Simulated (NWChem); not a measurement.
System meant: C5H5In, singlet; SMILES of its parts [In+].c1cc[cH-]c1

Input file for NWChem:

```
start job
memory heap 200 mb stack 900 mb global 1100 mb
geometry units angstroms noautoz
  In     0.000000     0.000000     0.972486
  C     -1.063461     0.570876    -1.386799
  C     -0.871563    -0.835001    -1.386799
  C      0.524805    -1.086935    -1.386799
  C      1.195911     0.163238    -1.386799
  C      0.214308     1.187822    -1.386799
  H     -2.023600     1.086348    -1.420232
  H     -1.658505    -1.588858    -1.420232
  H      0.998587    -2.068316    -1.420232
  H      2.275666     0.310568    -1.420232
  H      0.407852     2.260258    -1.420232
end
basis spherical
  * library def2-svp
end
dft
  xc pbe0
  iterations 150
  mulliken
end
task dft energy
```

End of the output:

```
             Grid Information
             ----------------
          Grid used for XC integration:  medium
          Radial quadrature: Mura-Knowles
          Angular quadrature: Lebedev.
          Tag              B.-S. Rad. Rad. Pts. Rad. Cut. Ang. Pts.
          ---              ---------- --------- --------- ---------
          In                  1.55      123          10.0       590
          C                   0.70       49          10.0       434
          H                   0.35       45          11.0       434
          Grid pruning is: on
          Number of quadrature shells:   217
          Spatial weights used:  Erf1

          Convergence Information
          -----------------------
          Convergence aids based upon iterative change in
          total energy or number of iterations.
          Levelshifting, if invoked, occurs when the
          HOMO/LUMO gap drops below (HL_TOL):  1.00D-02
          DIIS, if invoked, will attempt to extrapolate
          using up to (NFOCK): 10 stored Fock matrices.

                    Damping( 0%)  Levelshifting(0.5)       DIIS
                  --------------- ------------------- ---------------
          dE  on:    start            ASAP                start
          dE off:    2 iters        150 iters           150 iters

      Screening Tolerance Information
      -------------------------------
          Density screening/tol_rho:  1.00D-10
          AO Gaussian exp screening on grid/accAOfunc:  14
          CD Gaussian exp screening on grid/accCDfunc:  20
          XC Gaussian exp screening on grid/accXCfunc:  20
          Schwarz screening/accCoul:  1.00D-08

      Superposition of Atomic Density Guess
      -------------------------------------

      charge =      49.0 In (Indium)

      symmetry species            s     p     d     f
      number of basis functions =10     7     6
      number of cont. functions = 4     4     2
      number of closed shells   = 5     3     2
      number of open shells     = 0     1     0
      open shell occupation     = 0     1     0
 ------------------------------------------------------------------------
 atomscf:atomd: error in atom scf                   0
 ------------------------------------------------------------------------
 ------------------------------------------------------------------------
  current input line :
    24: task dft energy
 ------------------------------------------------------------------------
 ------------------------------------------------------------------------
 This error has not yet been assigned to a category
 ------------------------------------------------------------------------
 For more information see the NWChem manual at https://nwchemgit.github.io

0:atomscf:atomd: error in atom scf:Received an Error in Communication
```

**Question.** Find the fault in this run and fix the input.

**Answer.** The program stopped with an error. Cause: the def2 basis of a heavy element holds valence functions alone and wants its effective core potential (without it all electrons must fit into that basis). This input runs:
```
start job
memory heap 200 mb stack 900 mb global 1100 mb
geometry units angstroms noautoz
  In     0.000000     0.000000     0.972486
  C     -1.063461     0.570876    -1.386799
  C     -0.871563    -0.835001    -1.386799
  C      0.524805    -1.086935    -1.386799
  C      1.195911     0.163238    -1.386799
  C      0.214308     1.187822    -1.386799
  H     -2.023600     1.086348    -1.420232
  H     -1.658505    -1.588858    -1.420232
  H      0.998587    -2.068316    -1.420232
  H      2.275666     0.310568    -1.420232
  H      0.407852     2.260258    -1.420232
end
basis spherical
  * library def2-svp
end
ecp
  In library def2-ecp
end
dft
  xc pbe0
  iterations 150
  mulliken
end
task dft energy
```
It converges to -383.32335 Ha (PBE0/def2-SVP with def2 effective core potentials on In).
